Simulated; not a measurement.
C₃₀H₃₄⁻, a nanocrystal cut from hexagonal diamond. Charge -1, multiplicity 2. Geometry PBE-D4/def2-SVP, that of the neutral singlet.

```xyz
64

C     2.260   -1.643    1.218
C     1.179   -0.941    2.051
C     2.882    0.914    1.544
C     1.563    0.570    2.254
C    -0.592   -2.547    1.114
C    -0.202   -1.054    1.341
C    -1.292   -0.314    2.171
C     0.449    1.450    1.675
C    -0.891    1.193    2.373
C    -2.648   -0.398    1.457
C    -1.946    2.139    1.778
C     2.358   -0.948   -0.147
C     2.744    0.563    0.054
C     0.594   -2.554   -1.096
C    -0.740   -2.844   -0.388
C     1.003   -1.062   -0.905
C    -0.090   -0.346   -0.047
C     1.648    1.443   -0.559
C     0.306    1.175    0.160
C    -1.834   -1.938   -0.978
C    -1.465   -0.435   -0.785
C    -2.527    0.292    0.090
C    -0.806    2.066   -0.439
C    -2.128    1.799    0.291
C     1.095   -0.328   -2.275
C     1.488    1.179   -2.061
C    -0.251   -0.412   -3.010
C    -1.321    0.285   -2.158
C     0.412    2.125   -2.615
C    -0.929    1.792   -1.943
H     3.236   -1.619    1.742
H     2.027   -2.718    1.097
H     1.089   -1.439    3.041
H     3.739    0.385    2.005
H     3.092    2.000    1.653
H     1.656    0.786    3.340
H     0.168   -3.222    1.556
H    -1.538   -2.790    1.639
H    -1.360   -0.817    3.161
H     0.727    2.521    1.809
H    -0.771    1.401    3.458
H    -2.967   -1.451    1.340
H    -3.442    0.076    2.067
H    -2.905    2.071    2.328
H    -1.603    3.191    1.881
H     3.133   -1.451   -0.766
H     3.701    0.773   -0.470
H     1.381   -3.230   -0.704
H     0.508   -2.802   -2.174
H    -1.018   -3.910   -0.534
H     1.916    2.513   -0.406
H    -2.809   -2.167   -0.500
H    -1.975   -2.172   -2.053
H    -3.501    0.232   -0.444
H    -0.518    3.131   -0.288
H    -2.913    2.451   -0.149
H     1.880   -0.837   -2.876
H     2.459    1.382   -2.561
H    -0.528   -1.466   -3.205
H    -0.181    0.056   -4.011
H    -2.305    0.225   -2.673
H     0.690    3.177   -2.392
H     0.340    2.052   -3.719
H    -1.727    2.444   -2.357
```

Single mean-field runs in def2-SVP are fitted with def2-universal-jkfit. At PBE-D4/def2-SVP, PBE0-D4/def2-SVP the highest occupied level of the charge -1 doublet lies above zero (up to 3.25 eV). By energy differences it is unbound by 2.11 eV (vertical, against the charge 0 singlet, at PBE0-D4/def2-SVP) and held by the finite basis.

**Question.** Estimate the α-spin orbital energies around the gap (eV) with PBE-D4/def2-SVP, PBE0-D4/def2-SVP.

**Answer.** 
```tsv
orbital	PBE-D4/def2-SVP	PBE0-D4/def2-SVP
HOMO−5	-3.44	-4.73
HOMO−4	-3.17	-4.46
HOMO−3	-2.59	-3.78
HOMO−2	-2.10	-3.28
HOMO−1	-2.10	-3.28
HOMO	3.18	3.25
LUMO	3.82	4.53
LUMO+1	3.83	4.53
LUMO+2	3.90	4.68
LUMO+3	4.36	5.18
LUMO+4	4.44	5.27
LUMO+5	4.44	5.27
β HOMO	-2.08	-3.25
β LUMO	3.29	4.15
```

Wall time of the runs with 64 atoms in the input: PBE-D4/def2-SVP single point, 7.5 s; PBE0-D4/def2-SVP single point, 9.5 s. They ran on one NVIDIA H100 GPU, with 2 threads of AMD EPYC 7R13. Launch command: `dft run in.yaml --threads 2 --pin off --events-out ev --progress --plain --max-ram 32768MiB --backend cuda --devices 0, --max-vram 18GiB`. Each time covers all that its run computed. The hosts and some GPUs were shared, and the program was a development build.
